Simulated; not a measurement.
Sn III, 48 electrons, occupied as [Kr] 4d10 5s2. Calculated with a radial shooting solver on a logarithmic mesh with Libxc functionals: scalar-relativistic Kohn-Sham, XLYP, spin-unpolarised, spherical densities, finite nucleus; Fermi nuclear charge, rms radius 4.6519 fm.

Local quantities along the radius. ELF = 1/(1 + alpha^2) is the electron localisation function; alpha = (tau - tau_W)/tau_unif compares the Pauli kinetic energy density with that of the uniform gas; 4 pi r^2 rho is in e/bohr; r v_xc is r times the local exchange-correlation potential (hartree bohr); -r V(r) is the screened charge that the Kohn-Sham potential presents (atomic units). tau is taken from the large components.

r (bohr)    ELF    alpha  4 pi r^2 rho   r v_xc  -r V(r)
0.002745  0.999  0.02591         8.626  -0.1658    49.35
0.003661  0.999  0.02903         13.45  -0.1983    49.12
0.004883  0.999  0.03426         20.35  -0.2384    48.81
0.006512  0.998  0.04315         29.55  -0.2861    48.40
0.008686  0.997  0.05899         40.68  -0.3404    47.86
0.01158   0.992  0.08948         52.20  -0.3981    47.16
0.01545   0.977   0.1542         61.24  -0.4537    46.26
0.02061   0.914   0.3061         64.53  -0.4997    45.13
0.02749   0.691   0.6684         61.21  -0.5304    43.72
0.03666   0.379    1.280         56.17  -0.5509    41.97
0.04889   0.340    1.395         58.67  -0.5993    39.86
0.06521   0.580   0.8516         71.81  -0.7350    37.40
0.08698   0.753   0.5731         82.46  -0.8592    34.52
0.116     0.649   0.7347         74.49  -0.8980    31.22
0.1547    0.340    1.395         58.75  -0.8792    27.57
0.2064    0.448    1.111         60.89  -0.9993    23.74
0.2752    0.741   0.5911         67.56   -1.184    19.88
0.3671    0.688   0.6737         48.02   -1.142    16.15
0.4896    0.216    1.906         23.62  -0.9535    12.71
0.6531    0.461    1.081         21.75   -1.072    9.697
0.871     0.764   0.5553         22.57   -1.232    7.051
1.162     0.627   0.7712         13.71   -1.130    5.010
1.549     0.345    1.378         5.775  -0.9409    3.755
2.067     0.290    1.566         2.302  -0.7871    3.079
2.756     0.464    1.076        0.8198  -0.6327    2.706
3.676     0.620   0.7833        0.1788  -0.5125    2.523
4.903     0.580   0.8503       0.01679  -0.3878    2.388
6.54      0.233    1.813     0.0004533  -0.1285    2.129

On this mesh the ELF has minima near r = 0.042, 0.18, 0.49, 1.8 bohr, which separate the shells, and maxima near 0.087 (0.75), 0.32 (0.77), 0.87 (0.76), 4.2 (0.63).

The run behind this needed 0.17 s of wall time on one thread (processor not recorded).
